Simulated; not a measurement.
# Molecular dynamics of C3H6OSi

Input file:

```yaml
crystal:
  periodic: [false, false, false]
  atoms:
    - { symbol: Si, position_ang: [-1.835097, -1.015779, -0.235097] }
    - { symbol: O, position_ang: [-0.513963, -0.390322, 0.684162] }
    - { symbol: C, position_ang: [0.122802, 0.649774, 0.099753] }
    - { symbol: C, position_ang: [1.340621, 1.105965, 0.773303] }
    - { symbol: C, position_ang: [2.065902, 0.840483, -0.332027] }
    - { symbol: H, position_ang: [-2.8612, 0.054029, -0.455877] }
    - { symbol: H, position_ang: [-1.320395, -1.545478, -1.541051] }
    - { symbol: H, position_ang: [-2.385185, -2.122226, 0.611246] }
    - { symbol: H, position_ang: [1.54498, 1.258094, 1.842292] }
    - { symbol: H, position_ang: [0.814327, 0.677001, -1.030719] }
    - { symbol: H, position_ang: [3.092708, 0.43136, -0.395485] }
basis:
  gaussian: { orbitals: def2-SVP }
hamiltonian:
  xc: pbe
  dispersion: d4
md:
  timestep: 0.5
  n_steps: 200
  ensemble: nve
  temperature: 100.0
  initial_velocities: maxwell_boltzmann
  seed: 9849
```

Run as:

```bash
$ dft run input.yaml --threads 2 --pin off --max-ram 3072MiB --backend cpu --events-out ev --progress --plain --runs-dir out
```

It starts at the highest image of a converged band. Of that band: Neighbouring images differ by up to 2.2 eV, so the band resolves the path poorly. A vibrational analysis at the climbing image gives one clearly imaginary mode, 1327i cm⁻¹: a first-order saddle point.

Output, in part (step lines, the closing report, with atoms numbered from 0):

```
md step     0: t =     0.00 fs  T =   100.0 K  F+E_penalty+E_count = -13112.34646367 eV  E_kin = 0.116334 eV  conserved = -13112.23012968 eV  (30 SCF iters)
md step     1: t =     0.50 fs  T =    98.6 K  F+E_penalty+E_count = -13112.34486462 eV  E_kin = 0.114755 eV  conserved = -13112.23010943 eV  (35 SCF iters)
md step     2: t =     1.00 fs  T =    94.8 K  F+E_penalty+E_count = -13112.34030640 eV  E_kin = 0.110241 eV  conserved = -13112.23006523 eV  (35 SCF iters)
md step     3: t =     1.50 fs  T =    88.9 K  F+E_penalty+E_count = -13112.33348189 eV  E_kin = 0.103477 eV  conserved = -13112.23000478 eV  (36 SCF iters)
md step     4: t =     2.00 fs  T =    82.0 K  F+E_penalty+E_count = -13112.32533403 eV  E_kin = 0.095394 eV  conserved = -13112.22994052 eV  (36 SCF iters)
md step     5: t =     2.50 fs  T =    74.8 K  F+E_penalty+E_count = -13112.31687137 eV  E_kin = 0.086988 eV  conserved = -13112.22988321 eV  (35 SCF iters)
md step     6: t =     3.00 fs  T =    68.0 K  F+E_penalty+E_count = -13112.30899871 eV  E_kin = 0.079158 eV  conserved = -13112.22984090 eV  (36 SCF iters)
md step     7: t =     3.50 fs  T =    62.4 K  F+E_penalty+E_count = -13112.30238841 eV  E_kin = 0.072571 eV  conserved = -13112.22981780 eV  (35 SCF iters)
[... lines left out ...]
Total energy: -13112.90949793 eV, -481.8905357996 hartree
Atom 0 at    -1.866561    -0.889039    -0.248446 Å, force    -0.492694    -0.296430    -0.364397 eV/Å
Atom 1 at    -0.717215    -0.186055     0.987468 Å, force     0.258814    -0.315342     0.590819 eV/Å
Atom 2 at     0.081086    -0.081471    -0.023273 Å, force     1.779197     1.485541     1.001719 eV/Å
Atom 3 at     1.519200     0.531137     0.446965 Å, force    -1.901444    -1.049121    -0.140987 eV/Å
Atom 4 at     2.215221     1.461652    -0.231049 Å, force    -1.725967    -1.460101    -2.436812 eV/Å
Atom 5 at    -2.753645     0.298964    -0.379204 Å, force    -0.130756     0.165905    -0.084926 eV/Å
Atom 6 at    -1.909972    -1.594261    -1.594503 Å, force     0.390573     0.076646     0.057766 eV/Å
Atom 7 at    -2.537407    -1.946566     0.646399 Å, force     0.364278     0.307753    -0.057266 eV/Å
Atom 8 at     1.838138     0.116942     1.420498 Å, force     0.056546    -0.138212     0.080721 eV/Å
Atom 9 at     1.649525     1.647314    -1.221668 Å, force     1.296079     0.491125     0.953891 eV/Å
Atom 10 at     3.291200     1.618112    -0.132008 Å, force     0.105373     0.732236     0.399470 eV/Å
Dipole moment:     0.354644     0.095337     0.021115 e Å
```

The steps, from the saved trajectory:

```
time (fs)  T (K)  potential energy less start (eV)  conserved less start (meV/atom)
      0.0    100                             0.000                             0.00
      3.0     68                             0.037                             0.03
      6.0     53                             0.055                             0.02
      9.0     45                             0.065                             0.02
     12.0     33                             0.079                             0.03
     15.0     55                             0.052                             0.01
     18.0     46                             0.063                             0.03
     21.0     73                             0.032                             0.03
     24.0    149                            -0.057                             0.04
     27.0    373                            -0.317                             0.03
     30.0    667                            -0.660                            -0.04
     33.0    746                            -0.753                            -0.10
     36.0    636                            -0.623                             0.05
     39.0    773                            -0.785                            -0.13
     42.0    740                            -0.743                             0.05
     45.0    821                            -0.840                            -0.05
     48.0    839                            -0.860                             0.01
     51.0    935                            -0.972                            -0.04
     54.0    999                            -1.047                            -0.17
     57.0    730                            -0.733                             0.02
     60.0    544                            -0.517                            -0.05
     63.0    399                            -0.346                             0.13
     66.0    665                            -0.659                            -0.10
     69.0    819                            -0.837                            -0.02
     72.0    908                            -0.941                            -0.14
     75.0    781                            -0.793                             0.00
     78.0    768                            -0.777                            -0.02
     81.0    798                            -0.812                            -0.02
     84.0    881                            -0.908                             0.02
     87.0   1060                            -1.118                            -0.14
     90.0    949                            -0.987                            -0.01
     93.0    836                            -0.857                            -0.09
     96.0    580                            -0.558                             0.06
     99.0    560                            -0.535                            -0.01
```

All steps were run. The conserved energy stayed within 0.17 meV per atom of its start (net change -0.0029 meV per atom), so the integration is sound. The system heated up, since it started high on the potential surface and ran downhill. A run of 0.1 ps of so small a system gives no equilibrium averages. The orbitals stay closed-shell, which can raise the energy where a bond breaks towards radicals; this wasn't checked here.

The step under study would form C3–H10 and break C5–H10. These pairs go: C3–H10 1.33 → 2.62 Å, C5–H10 1.44 → 1.16 Å. In the last frame they stand as before the step (other bonds may differ from the relaxed reactants and products). Also joined: Si1–C3 2.59 → 2.12 Å. It ends as one piece, C3H6OSi. Pairs count as bonded within 1.25 times the sum of covalent radii (0.12 Å more for H–H).

Last frame:

```xyz
11
Properties=species:S:1:pos:R:3
Si -1.867 -0.889 -0.248
O -0.717 -0.186 0.988
C 0.081 -0.082 -0.023
C 1.519 0.531 0.447
C 2.215 1.462 -0.231
H -2.754 0.299 -0.379
H -1.910 -1.594 -1.595
H -2.537 -1.947 0.646
H 1.838 0.117 1.421
H 1.649 1.647 -1.222
H 3.291 1.618 -0.132
```

The run took 9.2 min on 2 threads of Arm Neoverse N1 (shared host), peak memory 0.14 GiB.
